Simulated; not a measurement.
The gradient vanishes at this geometry of C2H6N (charge +1).

```xyz
9

C      0.3163     0.1620     0.4656
C      1.3060    -0.0676    -0.3815
N     -1.1115    -0.0315     0.0461
H      0.4131     0.4958     1.4968
H      2.3333     0.0817    -0.0486
H      1.1588    -0.4029    -1.4106
H     -1.2958    -1.0069    -0.2392
H     -1.3619     0.5810    -0.7469
H     -1.7583     0.1884     0.8182
```
Charge +1, spin multiplicity 1.

**Question.** Is this stationary point a minimum or a saddle point for PBE/def2-TZVP, restricted? Give the evidence from the Hessian.

**Answer.** First-order saddle, 186i cm⁻¹. Vibrational wavenumbers (cm⁻¹): 186i, 426, 601, 839, 924, 936, 966, 1035, 1130, 1302, 1388, 1460 (the lowest ones). The lowest imaginary mode moves mainly H9, H7, H8, H4. Stepping along it and relaxing lowers the energy by 5.96 kJ/mol: the bonds are kept (that point against this one: another conformation, C–C–N–H torsions 0/120° against 60/180°), and the point group is then Cs (minimum). Another start of this set ends 67.6 kJ/mol lower than the final point (CC=[NH2+]; Cs).
